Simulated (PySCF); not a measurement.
# 29Si chemical shifts

- NMR shieldings at PBE0/pcSseg-1/GIAO
- structure optimised with GFN2-xTB
- run in PySCF
- non-relativistic Hamiltonian, single conformer, no solvent, rapidly exchanging positions averaged

Shieldings were converted by a linear fit to measured shifts: 29Si: δ = 279.94 − 0.822σ (rms 8.9 ppm, 72 shifts, 25.8 ppm with the 6 outliers that the fit left out vs TMS, solution or neat liquid). Occasional misses reach two or three times the rms, and more in compound classes unlike the fitted ones.

Give the 29Si shifts of `CCn1c([SiH3])nnc1Cl`, `O[Si@@H]1C[SiH2][C@H](F)C1`, `NC[SiH2][SiH]([SiH3])[SiH3]`, `C=C[Si@@H](NC[SiH3])C(F)(F)F`, `C[SiH2][Si@H]([SiH3])N[SiH3]`, `CC[SiH2][Si@@H](C#N)O[SiH3]`, `N#CC[SiH2]C[SiH2]O[SiH3]`, `CCO[Si@H](C#N)[SiH2][SiH3]`.

Results:


| compound | environment | δ (ppm) |
| --- | --- | --- |
| CCn1c([SiH3])nnc1Cl | silicon bonded to C, 3 H | -78.9 |
| [OH:1][Si@@H:2]1[CH2:3][SiH2:4][C@H:5]([F:6])[CH2:7]1 | Si2: silicon bonded to 2 C, O, H, in a 5-membered ring | 3.8 |
| [OH:1][Si@@H:2]1[CH2:3][SiH2:4][C@H:5]([F:6])[CH2:7]1 | Si4: silicon bonded to 2 C, 2 H, in a 5-membered ring | -32.5 |
| [NH2:1][CH2:2][SiH2:3][SiH:4]([SiH3:5])[SiH3:6] | Si3: silicon bonded to C, Si, 2 H | -51.1 |
| [NH2:1][CH2:2][SiH2:3][SiH:4]([SiH3:5])[SiH3:6] | Si5/6: silicon bonded to Si, 3 H (×2) | -96.5 |
| [NH2:1][CH2:2][SiH2:3][SiH:4]([SiH3:5])[SiH3:6] | Si4: silicon bonded to 3 Si, H | -129.2 |
| [CH2:1]=[CH:2][Si@@H:3]([NH:4][CH2:5][SiH3:6])[C:7]([F:8])([F:9])[F:10] | Si3: silicon bonded to 2 C, N, H | -34.9 |
| [CH2:1]=[CH:2][Si@@H:3]([NH:4][CH2:5][SiH3:6])[C:7]([F:8])([F:9])[F:10] | Si6: silicon bonded to C, 3 H | -69.0 |
| [CH3:1][SiH2:2][Si@H:3]([SiH3:4])[NH:5][SiH3:6] | Si3: silicon bonded to N, 2 Si, H | -44.7 |
| [CH3:1][SiH2:2][Si@H:3]([SiH3:4])[NH:5][SiH3:6] | Si6: silicon bonded to N, 3 H | -51.1 |
| [CH3:1][SiH2:2][Si@H:3]([SiH3:4])[NH:5][SiH3:6] | Si2: silicon bonded to C, Si, 2 H | -65.6 |
| [CH3:1][SiH2:2][Si@H:3]([SiH3:4])[NH:5][SiH3:6] | Si4: silicon bonded to Si, 3 H | -104.6 |
| [CH3:1][CH2:2][SiH2:3][Si@@H:4]([C:5]#[N:6])[O:7][SiH3:8] | Si8: silicon bonded to O, 3 H | -40.6 |
| [CH3:1][CH2:2][SiH2:3][Si@@H:4]([C:5]#[N:6])[O:7][SiH3:8] | Si4: silicon bonded to C, O, Si, H | -40.8 |
| [CH3:1][CH2:2][SiH2:3][Si@@H:4]([C:5]#[N:6])[O:7][SiH3:8] | Si3: silicon bonded to C, Si, 2 H | -64.5 |
| [N:1]#[C:2][CH2:3][SiH2:4][CH2:5][SiH2:6][O:7][SiH3:8] | Si6: silicon bonded to C, O, 2 H | -28.5 |
| [N:1]#[C:2][CH2:3][SiH2:4][CH2:5][SiH2:6][O:7][SiH3:8] | Si4: silicon bonded to 2 C, 2 H | -41.1 |
| [N:1]#[C:2][CH2:3][SiH2:4][CH2:5][SiH2:6][O:7][SiH3:8] | Si8: silicon bonded to O, 3 H | -43.1 |
| [CH3:1][CH2:2][O:3][Si@H:4]([C:5]#[N:6])[SiH2:7][SiH3:8] | Si4: silicon bonded to C, O, Si, H | -39.5 |
| [CH3:1][CH2:2][O:3][Si@H:4]([C:5]#[N:6])[SiH2:7][SiH3:8] | Si8: silicon bonded to Si, 3 H | -102.3 |
| [CH3:1][CH2:2][O:3][Si@H:4]([C:5]#[N:6])[SiH2:7][SiH3:8] | Si7: silicon bonded to 2 Si, 2 H | -112.1 |

Run times: 8 timed runs behind this (PBE0/pcSseg-1 NMR shielding; inputs of 16 to 20 atoms) needed 23 s to 2.2 min of wall time each (median 50 s), on one thread of various AMD EPYC, Arm Neoverse and Intel Xeon processors (where recorded). Some hosts were shared with other jobs.
